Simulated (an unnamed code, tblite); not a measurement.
Clusters of 12 atoms, capped: gap (eV) at several levels, gas phase, relaxed structures; the unnamed code, xTB through tblite. Clusters are the lowest isomers that short searches found in that spin, judged at the geometry's level. Core potentials for Sn in the def2 sets, no spin–orbit coupling. The structures are stationary points that may keep the symmetry of their start. Remarks come from the PBE and PBE0 runs and from stability tests at other levels; not every state was tested.

```json
{"species": "C7H5⁺", "state": "singlet", "geometry": "r2SCAN-D4/def2-SVP", "GFN1-xTB": "2.22", "GFN2-xTB": "2.19", "PBE-D4/def2-TZVP": "2.54", "r2SCAN-D4/def2-TZVP": "2.79", "PBE0-D4/def2-SVP": "4.38", "PBE0-D4/def2-TZVP": "4.37", "remarks": "restricted SCF unstable in HF"}
{"species": "Si4H8", "state": "singlet", "geometry": "r2SCAN-D4/def2-SVP", "GFN1-xTB": "2.44", "GFN2-xTB": "3.12", "PBE-D4/def2-TZVP": "4.59", "r2SCAN-D4/def2-TZVP": "4.96", "PBE0-D4/def2-SVP": "6.50", "PBE0-D4/def2-TZVP": "6.35", "remarks": "–"}
{"species": "Sn4H8", "state": "singlet", "geometry": "PBE-D4/def2-SVP", "GFN1-xTB": "3.54", "GFN2-xTB": "2.97", "PBE-D4/def2-TZVP": "2.46", "r2SCAN-D4/def2-TZVP": "2.77", "PBE0-D4/def2-SVP": "3.91", "PBE0-D4/def2-TZVP": "3.92", "remarks": "–"}
{"species": "Mg4H8", "state": "singlet", "geometry": "r2SCAN-D4/def2-SVP", "GFN1-xTB": "3.76", "GFN2-xTB": "4.49", "PBE-D4/def2-TZVP": "3.53", "r2SCAN-D4/def2-TZVP": "4.16", "PBE0-D4/def2-SVP": "5.29", "PBE0-D4/def2-TZVP": "5.34", "remarks": "–"}
```

**Question.** Estimate the rows for Ge5H7⁺ (singlet, r2SCAN-D4/def2-SVP geometry); Sn5H7⁺ (singlet, PBE-D4/def2-SVP geometry).

**Answer.** 
| species | state | geometry | GFN1-xTB | GFN2-xTB | PBE-D4/def2-TZVP | r2SCAN-D4/def2-TZVP | PBE0-D4/def2-SVP | PBE0-D4/def2-TZVP | remarks |
| --- | --- | --- | --- | --- | --- | --- | --- | --- | --- |
| Ge5H7⁺ | singlet | r2SCAN-D4/def2-SVP | 1.46 | 2.07 | 2.10 | 2.39 | 3.67 | 3.67 | restricted SCF unstable in HF |
| Sn5H7⁺ | singlet | PBE-D4/def2-SVP | 1.91 | 1.61 | 1.90 | 2.12 | 3.19 | 3.20 | restricted SCF unstable in HF |

Time and hardware: 75 timed runs behind this (inputs of 12 atoms), on 1 to 4 threads of various AMD EPYC, Arm Neoverse and Intel Xeon processors. Among them: PBE-D4/def2-TZVP single point in the unnamed code (12 runs), 1.5 to 15 s each on 4 threads; r2SCAN-D4/def2-TZVP single point in the unnamed code (11 runs), 3 to 25 s each on 4 threads; PBE-D4/def2-SVP relaxation in the unnamed code (2 runs), 49 s to 3.1 min each on 4 threads. The hosts were shared, and the unnamed code was a development build.
